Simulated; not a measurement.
Isolated molecules relaxed with PBE0-D4/def2-TZVP; ΔE leaves out vibrations. CCSD(T)/CBS adds triple-zeta CCSD(T) − MP2 to the extrapolated MP2 energy (def2 sets, frozen cores). Functionals use def2-TZVPP. B3LYP here is the variant with VWN-RPA as its local correlation; programs differ in this. For Ge outer-core shells are correlated without core-valence functions, which leaves a few kJ/mol of doubt a bond. Scalar relativity is left out up to krypton. Each species was taken in one conformer, which may not be the lowest.

`C=[CH][Zn][SiH3]` + `F[CH2][GeH2][Cl]` → `[SiH3][Zn][Cl]` + `C=[CH][GeH2][CH2]F`  (redistribution)

```
             level  ΔE (kcal/mol)  difference from CCSD(T)/CBS
          B3LYP-D4          -18.6                          2.4
           ωB97M-V          -18.8                          2.2
              PBE0          -18.5                          2.5
             B3LYP          -18.5                          2.5
    MP2/def2-TZVPP          -18.4                          2.6
SCS-MP2/def2-TZVPP          -18.6                          2.4
SCS-MP2/def2-QZVPP          -20.0                          1.0
      HF/CBS(def2)          -22.6                         -1.6
     MP2/CBS(def2)          -20.7                          0.3
    CCSD/CBS(def2)          -21.7                         -0.7
       CCSD(T)/CBS          -21.0                            0
```

Largest T1 diagnostic among the species: 0.014.

In def2-TZVPP, CCSD(T) changes the Hartree–Fock value by +3.3 kcal/mol (the triples alone add +0.6 kcal/mol) and MP2 changes it by +3.7 kcal/mol. From PBE to PBE0 (25 % exact exchange), in def2-TZVPP and without D4, ΔE moves by −1.4 kcal/mol.

CCSD(T)/CBS has its own doubt, a few kJ/mol and more with outer-core shells, so smaller differences from it don't rank the levels.

Wall times of runs on species here (6 to 12 atoms): PBE0-D4/def2-TZVPP single point (4 runs), 2.6 to 3.7 s each on 2 to 4 threads; B97M-V/def2-TZVPP single point (2 runs), 6.5 to 9 s each on 2 to 4 threads; PBE0-D4/def2-TZVP relaxation (4 runs), 12 to 92 s each on 2 to 4 threads; CCSD(T)/def2-TZVPP single point (2 runs), 99 s to 5.8 min each on 4 threads. They ran on various AMD EPYC and Arm Neoverse processors. The hosts were shared, and the program was a development build.
